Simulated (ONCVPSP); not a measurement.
**Cutoff test, plutonium (Pu), ONCV**

plutonium (Pu), optimised norm-conserving Vanderbilt (ONCV), made with ONCVPSP 4.0.1 (PBE, scalar-relativistic). Core [Xe] 4f14 5d10, reference 5f6 6s2 6p6 (charge +2). Waves: 6s: rc 2.35 bohr, ncon 3, nbas 7, qcut 4.2 1/bohr, 2 projectors, debl 2.1 Ha; 6p: rc 2.55 bohr, ncon 5, nbas 8, qcut 6.7 1/bohr, 3 projectors, debl 1.1 Ha; d scattering state at 0.45 Ha: rc 2.70 bohr, ncon 4, nbas 8, qcut 3.6 1/bohr, 1 projector; 5f: rc 1.90 bohr, ncon 3, nbas 8, qcut 10.2 1/bohr, 2 projectors, debl 3.2 Ha. Local part: polynomial inside 1.80 bohr (lpopt 5, dvloc0 0 Ha). Core correction: Teter function fitted to the true core (icmod 2), fcfact 0.7.

In the s channel the program set the typed energies aside and used -2.294, 0.050 Ha. In the p channel the program set the typed energies aside and used -1.313, 0.250, 1.350 Ha. In the d channel the program set the typed energies aside and used 0.050 Ha.

Problem. For each optimised wave give the share of its norm inside rc, the residual kinetic energy above qcut (Ha) and the cutoffs (Ha) for errors of 10, 1, 0.1 and 0.01 mHa per electron.

Solution.

| wave | norm inside rc | residual KE | 10 mHa | 1 mHa | 0.1 mHa | 0.01 mHa |
| --- | --- | --- | --- | --- | --- | --- |
| 6s | 0.965 | 4.3e-05 | 2.6 | 6.3 | 8.1 | 26.2 |
| s projector 2 | 0.098 | 1.8e-04 | 2.8 | 7.1 | 10.5 | 33.4 |
| 6p | 0.902 | 1.3e-07 | 10.1 | 13.9 | 16.8 | 19.0 |
| p projector 2 | 0.092 | 7.0e-08 | 7.5 | 12.8 | 16.0 | 18.6 |
| p projector 3 | 0.115 | 2.3e-07 | 9.5 | 13.9 | 17.0 | 19.3 |
| d projector 1 | 0.199 | 8.1e-05 | 3.8 | 5.2 | 6.6 | 10.1 |
| 5f | 0.820 | 3.7e-08 | 30.7 | 36.5 | 41.0 | 45.0 |
| f projector 2 | 0.166 | 4.0e-07 | 32.3 | 38.6 | 43.4 | 47.2 |

The occupied waves need 37 Ha and 41 Ha for 1 and 0.1 mHa. Note: no bound ghost flagged; GHOST(+) flagged for s at 54.1 eV, p at 230.0 eV.

Timing: the ONCVPSP run behind this needed 7.3 s of wall time on one thread (processor not recorded).
